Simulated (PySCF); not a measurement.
Computed isotropic EPR data: UKS B3LYP (pcH-1 on C Cl F H N O Si) in PySCF, non-relativistic with spin–orbit coupling as a perturbation, on GFN2-xTB geometries; isolated species, one conformer each; SCF stability not tested in every run. Magnitudes for isotopes of over 50 % abundance, averaged over nuclei equivalent by connectivity (but not across a short bond from an atom whose three angles sum to over 350°); splittings under 0.05 mT are left out. A main spin site holds 60 % or more of the largest population. A GFN2-xTB geometry isn't a minimum of the functional, and hyperfine couplings can be far from their values at a DFT geometry, by a factor of two or more for some ions and for spin on atoms past the first row.

**Question.** Match radicals and spectra.

1. `C[CH]F` [radical]
2. `[SiH3][CH]Cl` [radical]
3. `ClC1=CO[SiH2]O[CH]1` [radical]
4. `[H]/[C]=C1C=NC/1=N\[H]` [radical]
5. `ClC1=CO[SiH]OC1` [radical]

A. g = 2.0076; 1 × (I = 1/2) 2.03 mT, 3 × (I = 1/2) 1.33 mT, 1 × (I = 3/2) 0.22 mT; width 6.7 mT
B. g = 2.0030; 2 × (I = 1/2) 1.55 mT, 2 × (I = 1/2) 0.09 mT, 1 × (I = 3/2) 0.05 mT; width 3.4 mT
C. g = 2.0038; 1 × (I = 1/2) 5.67 mT, 3 × (I = 1/2) 2.65 mT, 1 × (I = 1/2) 1.79 mT; width 15.4 mT
D. g = 2.0020; 1 × (I = 1/2) 1.26 mT, 1 × (I = 1/2) 0.92 mT, 1 × (I = 1) 0.36 mT, 1 × (I = 1/2) 0.11 mT, 1 × (I = 1) 0.06 mT; width 3.1 mT
E. g = 2.0019; 1 × (I = 1/2) 8.91 mT; width 8.9 mT

**Answer.** 1–C, 2–A, 3–B, 4–D, 5–E.

1. The largest Mulliken spin population is on carbon bonded to C, F and H (0.95). The largest splitting, a 1:1 doublet of 5.67 mT, comes from one 19F nucleus (1 bond from the main spin site); 16 first-order lines in all.
2. The largest Mulliken spin population is on carbon bonded to Cl, Si and H (0.90). The largest splitting, a 1:1 doublet of 2.03 mT, comes from one 1H nucleus (α, 1 bond from the main spin site); 32 first-order lines in all.
3. The largest Mulliken spin population is on carbon bonded to C, O and H (0.58). The largest splitting, a 1:2:1 triplet of 1.55 mT, comes from two 1H nuclei (1 bond from a main spin site); 36 first-order lines in all.
4. The largest Mulliken spin population is on carbon bonded to C and H (1.01). The largest splitting, a 1:1 doublet of 1.26 mT, comes from one 1H nucleus (1 bond from the main spin site); 72 first-order lines in all.
5. The largest Mulliken spin population is on silicon bonded to 2 O and H (0.78). The largest splitting, a 1:1 doublet of 8.91 mT, comes from one 1H nucleus (1 bond from the main spin site); 2 first-order lines in all.

Means can hide wide spreads in the frozen geometry: C[CH]F, 3 × 1H from 11 to 148 MHz (mean 74); [SiH3][CH]Cl, 3 × 1H from -3 to 58 MHz (mean 37). The drawing needn't show where the spin sits: the atom drawn as the radical centre holds a spin population of 0.58 in ClC1=CO[SiH2]O[CH]1.

Time and hardware: 5 timed runs behind this (inputs of 7 to 11 atoms) took 11 to 88 s of wall time each (median 21 s), on one thread of various Arm Neoverse and Intel Xeon processors. The hosts were shared, so the times are rough.
